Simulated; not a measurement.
Reactions of `C=C(C)CF`.

Gas-phase electronic energies from the program, PBE0-D4/def2-TZVP geometries. CCSD(T)/CBS adds triple-zeta CCSD(T) − MP2 to the extrapolated MP2 energy (def2 sets, frozen cores). This one scheme is used for every species, atoms too. For atomizations the MP2-based limit and the directly extrapolated one differ by several kJ/mol either way, and by 10 to 25 for some Ge, Se and Sn compounds, so smaller differences from it don't rank the levels. Functionals use def2-TZVPP. Open shells (•) are unrestricted, without spin–orbit coupling. Spin–orbit coupling would lower the free atoms: a little for C, F. Elements past krypton have def2 core potentials. For Br, In outer-core shells are correlated without core-valence functions, so the limit isn't a true one: a few kJ/mol of doubt a bond, and 10 to 20 or more in all where bonds break to atoms. Scalar relativity is left out up to krypton. One conformer a species, not always the lowest.

```json
{"reaction": "`C=C(C)CF` + HBr → `C=C(C)CBr` + H–F", "r2SCAN-D4 (kcal/mol)": "-6.4", "B2PLYP (kcal/mol)": "-7.0", "MP2/CBS(def2) (kcal/mol)": "-13.2"}
{"reaction": "`C=C(C)CF` + `C=N` → `C=NC(=C)C` + `CF`", "r2SCAN-D4 (kcal/mol)": "0.4", "B2PLYP (kcal/mol)": "0.8", "MP2/CBS(def2) (kcal/mol)": "0.5"}
{"reaction": "`C=C(C)CF` + NH₃ → `C=C(N)CF` + CH₄", "r2SCAN-D4 (kcal/mol)": "-2.2", "B2PLYP (kcal/mol)": "-1.2", "MP2/CBS(def2) (kcal/mol)": "0.7"}
{"reaction": "`C=C(C)CF` + `C[SiH](O)F` → `C[SiH](F)OCF` + `C=CC`", "r2SCAN-D4 (kcal/mol)": "6.9", "B2PLYP (kcal/mol)": "6.5", "MP2/CBS(def2) (kcal/mol)": "9.1"}
{"reaction": "`C=C(C)CF` → `C=CCF` + `[CH2]` (triplet)", "r2SCAN-D4 (kcal/mol)": "102.5", "B2PLYP (kcal/mol)": "105.1", "MP2/CBS(def2) (kcal/mol)": "111.1"}
{"reaction": "`C=C(C)CF` + HCl → `C=C(C)Cl` + `CF`", "r2SCAN-D4 (kcal/mol)": "6.1", "B2PLYP (kcal/mol)": "5.9", "MP2/CBS(def2) (kcal/mol)": "6.0"}
{"reaction": "`C=C(C)CF` + `C[SiH2]F` → `C[SiH](F)CF` + `C=CC`", "r2SCAN-D4 (kcal/mol)": "-0.7", "B2PLYP (kcal/mol)": "-0.8", "MP2/CBS(def2) (kcal/mol)": "-0.1"}
{"reaction": "`C=C(C)CF` + `[OH][In]([OH])[F]` → `C[O][In]([OH])[F]` + `C=CCF`", "r2SCAN-D4 (kcal/mol)": "18.6", "B2PLYP (kcal/mol)": "17.8", "MP2/CBS(def2) (kcal/mol)": "20.9"}
{"reaction": "`C=C(C)CF` → `C=CC` + `[CH]F`", "r2SCAN-D4 (kcal/mol)": "96.4", "B2PLYP (kcal/mol)": "90.4", "MP2/CBS(def2) (kcal/mol)": "97.9"}
{"reaction": "`C=C(C)CF` → 4 C• + F• + 7 H•", "r2SCAN-D4 (kcal/mol)": "1168.2", "B2PLYP (kcal/mol)": "1155.0", "MP2/CBS(def2) (kcal/mol)": "1181.4"}
```

Task: Give the CCSD(T)/CBS values in the same order. (Best estimate.)

Result: the program gave: -9.9, 1.8, 0.8, 7.8, 107.5, 6.8, -0.6, 19.0, 91.0, 1163.6 kcal/mol.

Largest T1 diagnostic: 0.018, for `[CH]F`.

Wall-clock times of runs on species here (2 to 12 atoms): PBE0-D4/def2-TZVPP single point (22 runs), 0.15 to 3.5 s each on 2 to 4 threads; r2SCAN-D4/def2-TZVPP single point (22 runs), 0.5 to 5.5 s each on 2 to 4 threads; CCSD(T)/def2-TZVPP single point (22 runs), 0.25 s to 4.9 min each on 2 to 4 threads, plus one NVIDIA H100 GPU for 2 of the runs; PBE0-D4/def2-TZVP relaxation (22 runs), 0.65 to 44 s each on 2 to 4 threads; PBE0-D4/def2-TZVP vibrational analysis (19 runs), 1.2 s to 3 min each on 2 to 4 threads. They ran on various AMD EPYC and Arm Neoverse processors (where recorded). Some hosts and some GPUs were shared, so the times are rough. The program was a development build.
